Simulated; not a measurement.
Molecular dynamics of Cl$_{2}$H$_{3}$NSi

input.yaml

```yaml
crystal:
  periodic: [false, false, false]
  atoms:
    - { symbol: Si, position_ang: [-0.002725, -0.013, 0.063649] }
    - { symbol: "N", position_ang: [0.057127, -0.093217, 1.755686] }
    - { symbol: H, position_ang: [-0.757364, -0.304895, 2.29904] }
    - { symbol: H, position_ang: [0.744569, 0.408837, 2.283347] }
    - { symbol: Cl, position_ang: [1.936413, -0.00331, -0.630378] }
    - { symbol: Cl, position_ang: [-0.917181, 1.698073, -0.665827] }
    - { symbol: H, position_ang: [-0.743138, -1.145789, -0.490316] }
basis:
  gaussian: { orbitals: def2-SVP }
hamiltonian:
  xc: hf
md:
  timestep: 0.25
  n_steps: 250
  ensemble: nvt_nose_hoover
  temperature: 300.0
  initial_velocities: maxwell_boltzmann
  seed: 960831
```

Launched with:

```bash
$ dft run input.yaml --threads 1 --pin off --max-ram 2048MiB --backend cpu --events-out ev --progress --plain --runs-dir out
```

It starts from a relaxed structure.

Output, in part (one step line in 9, the closing report, with atoms numbered from 0):

```
md step     0: t =     0.00 fs  T =   300.0 K  F+E_penalty+E_count = -34390.95198565 eV  E_kin = 0.193890 eV  conserved = -34390.75809565 eV  (34 SCF iters)
md step     9: t =     2.25 fs  T =   236.8 K  F+E_penalty+E_count = -34390.91099971 eV  E_kin = 0.153059 eV  conserved = -34390.75794464 eV  (25 SCF iters)
md step    18: t =     4.50 fs  T =   196.8 K  F+E_penalty+E_count = -34390.88516411 eV  E_kin = 0.127171 eV  conserved = -34390.75802677 eV  (25 SCF iters)
md step    27: t =     6.75 fs  T =   132.4 K  F+E_penalty+E_count = -34390.84341328 eV  E_kin = 0.085549 eV  conserved = -34390.75795942 eV  (25 SCF iters)
md step    36: t =     9.00 fs  T =    89.1 K  F+E_penalty+E_count = -34390.81540192 eV  E_kin = 0.057603 eV  conserved = -34390.75797309 eV  (25 SCF iters)
md step    45: t =    11.25 fs  T =    98.9 K  F+E_penalty+E_count = -34390.82159909 eV  E_kin = 0.063940 eV  conserved = -34390.75793270 eV  (25 SCF iters)
md step    54: t =    13.50 fs  T =   175.5 K  F+E_penalty+E_count = -34390.87096545 eV  E_kin = 0.113424 eV  conserved = -34390.75804681 eV  (35 SCF iters)
md step    63: t =    15.75 fs  T =   193.9 K  F+E_penalty+E_count = -34390.88240932 eV  E_kin = 0.125304 eV  conserved = -34390.75796179 eV  (25 SCF iters)
md step    72: t =    18.00 fs  T =   224.0 K  F+E_penalty+E_count = -34390.90146686 eV  E_kin = 0.144758 eV  conserved = -34390.75802253 eV  (25 SCF iters)
md step    81: t =    20.25 fs  T =   198.3 K  F+E_penalty+E_count = -34390.88436262 eV  E_kin = 0.128154 eV  conserved = -34390.75802108 eV  (25 SCF iters)
md step    90: t =    22.50 fs  T =   113.7 K  F+E_penalty+E_count = -34390.82922030 eV  E_kin = 0.073482 eV  conserved = -34390.75796333 eV  (26 SCF iters)
md step    99: t =    24.75 fs  T =    74.6 K  F+E_penalty+E_count = -34390.80373935 eV  E_kin = 0.048240 eV  conserved = -34390.75796903 eV  (25 SCF iters)
md step   108: t =    27.00 fs  T =    78.4 K  F+E_penalty+E_count = -34390.80591954 eV  E_kin = 0.050676 eV  conserved = -34390.75799642 eV  (26 SCF iters)
md step   117: t =    29.25 fs  T =    72.0 K  F+E_penalty+E_count = -34390.80147056 eV  E_kin = 0.046542 eV  conserved = -34390.75796593 eV  (26 SCF iters)
md step   126: t =    31.50 fs  T =   116.3 K  F+E_penalty+E_count = -34390.82968093 eV  E_kin = 0.075168 eV  conserved = -34390.75795733 eV  (25 SCF iters)
md step   135: t =    33.75 fs  T =   195.1 K  F+E_penalty+E_count = -34390.87994156 eV  E_kin = 0.126090 eV  conserved = -34390.75807893 eV  (25 SCF iters)
md step   144: t =    36.00 fs  T =   164.0 K  F+E_penalty+E_count = -34390.85871981 eV  E_kin = 0.105968 eV  conserved = -34390.75795629 eV  (25 SCF iters)
md step   153: t =    38.25 fs  T =   154.4 K  F+E_penalty+E_count = -34390.85169993 eV  E_kin = 0.099759 eV  conserved = -34390.75799366 eV  (26 SCF iters)
md step   162: t =    40.50 fs  T =   154.3 K  F+E_penalty+E_count = -34390.85075136 eV  E_kin = 0.099736 eV  conserved = -34390.75799667 eV  (24 SCF iters)
md step   171: t =    42.75 fs  T =   117.6 K  F+E_penalty+E_count = -34390.82616647 eV  E_kin = 0.076016 eV  conserved = -34390.75801509 eV  (26 SCF iters)
md step   180: t =    45.00 fs  T =    78.0 K  F+E_penalty+E_count = -34390.79983982 eV  E_kin = 0.050395 eV  conserved = -34390.75790235 eV  (26 SCF iters)
md step   189: t =    47.25 fs  T =   151.4 K  F+E_penalty+E_count = -34390.84659350 eV  E_kin = 0.097829 eV  conserved = -34390.75804576 eV  (24 SCF iters)
md step   198: t =    49.50 fs  T =   168.4 K  F+E_penalty+E_count = -34390.85623128 eV  E_kin = 0.108807 eV  conserved = -34390.75795821 eV  (25 SCF iters)
md step   207: t =    51.75 fs  T =   195.1 K  F+E_penalty+E_count = -34390.87207993 eV  E_kin = 0.126073 eV  conserved = -34390.75798282 eV  (25 SCF iters)
md step   216: t =    54.00 fs  T =   236.0 K  F+E_penalty+E_count = -34390.89681008 eV  E_kin = 0.152550 eV  conserved = -34390.75800910 eV  (25 SCF iters)
md step   225: t =    56.25 fs  T =   224.2 K  F+E_penalty+E_count = -34390.88711642 eV  E_kin = 0.144888 eV  conserved = -34390.75802825 eV  (25 SCF iters)
md step   234: t =    58.50 fs  T =   154.7 K  F+E_penalty+E_count = -34390.84047305 eV  E_kin = 0.099958 eV  conserved = -34390.75792478 eV  (25 SCF iters)
md step   243: t =    60.75 fs  T =   146.2 K  F+E_penalty+E_count = -34390.83370228 eV  E_kin = 0.094494 eV  conserved = -34390.75799886 eV  (25 SCF iters)
md step   250: t =    62.50 fs  T =   127.4 K  F+E_penalty+E_count = -34390.82051394 eV  E_kin = 0.082344 eV  conserved = -34390.75796776 eV  (35 SCF iters)
Total energy: -34390.82051394 eV, -1263.8393429518 hartree
Atom 0 at     0.016666     0.001540     0.021027 Å, force    -1.448600    -0.056342     0.461142 eV/Å
Atom 1 at     0.063133    -0.087091     1.735040 Å, force    -0.389599     0.297452    -0.152305 eV/Å
Atom 2 at    -0.663919     0.232364     2.373976 Å, force     0.452123    -0.305642    -0.754451 eV/Å
Atom 3 at     0.967417     0.056034     2.125709 Å, force     0.302409     0.006000     0.363910 eV/Å
Atom 4 at     1.965149    -0.032343    -0.598000 Å, force     0.077508    -0.083942    -0.155358 eV/Å
Atom 5 at    -0.969212     1.704086    -0.650438 Å, force     0.287248     0.233375     0.048533 eV/Å
Atom 6 at    -0.863912    -1.010895    -0.613063 Å, force     0.718912    -0.090901     0.188529 eV/Å
Dipole moment:    -0.005577    -0.131472     0.435627 e Å
```

The run went to its last step. The conserved energy stayed within 0.029 meV per atom of its start (net change 0.018 meV per atom), so the integration is sound. The mean temperature of the second half is 46 % below the set value. A run of 0.062 ps of so small a system gives no equilibrium averages.

The same pairs are bonded in the first frame and the last. Pairs count as bonded within 1.25 times the sum of covalent radii (0.12 Å more for H–H).

Last frame:

```xyz
7
Properties=species:S:1:pos:R:3
Si 0.017 0.002 0.021
N 0.063 -0.087 1.735
H -0.664 0.232 2.374
H 0.967 0.056 2.126
Cl 1.965 -0.032 -0.598
Cl -0.969 1.704 -0.650
H -0.864 -1.011 -0.613
```

Time of the run: 6.3 min on 1 thread of Intel(R) Xeon(R) Platinum 8259CL CPU @ 2.50GHz (Skylake/Cascade Lake), on a shared host, peak memory 0.17 GiB.
